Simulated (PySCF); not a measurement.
The second ionisation energy along group 16

Calculated with PySCF 2.14 from differences of total energies of unrestricted determinants, without spin-orbit coupling. Values in eV. The last column holds reference values (NIST; (s) semi-empirical, (t) theoretical, else measured). Unmarked ones compare directly (S terms, centres of terms, or small fine structure); those marked * lie between the lowest fine-structure levels and include a spin-orbit shift.

```csv
element,configurations,LDA,PBE,r2SCAN,MP2 (valence),SCS-MP2 (valence and next inner shell),CCSD(T) (valence),reference
"O (aug-cc-pwCVTZ, non-relativistic)",[He] 2s2 2p3 → [He] 2s2 2p2,35.570,35.269,35.464,35.196,34.960,35.026,35.121 *
"S (aug-cc-pwCVTZ, non-relativistic)",[Ne] 3s2 3p3 → [Ne] 3s2 3p2,23.400,23.321,23.519,23.345,23.186,23.316,23.338 *
"Se (aug-cc-pwCVTZ-PP with ECP10MDF, ECP)",[Ar] 3d10 4s2 4p3 → [Ar] 3d10 4s2 4p2,21.388,21.236,21.547,21.351,21.305,21.345,21.196 ± 0.01 *
"Te (aug-cc-pwCVTZ-PP with ECP28MDF, ECP)",[Kr] 4d10 5s2 5p3 → [Kr] 4d10 5s2 5p2,18.925,18.750,19.008,18.787,18.814,18.798,18.6 ± 0.4 *
"Po (aug-cc-pwCVTZ-PP with ECP60MDF, ECP)",[Xe] 4f14 5d10 6s2 6p3 → [Xe] 4f14 5d10 6s2 6p2,18.027,17.824,18.061,17.826,17.889,17.854,19.3 ± 1.7 (s) *
```

For Po a determinant mixes LS terms or the coupling is close to jj, so these rows are model values.

"Valence" correlates the outer s and p shells and, in groups 3 to 12 and the f block, the outer d or f shell, open or full, or the next shell where the ion has no valence electron left; the wider scheme adds the next inner shell.
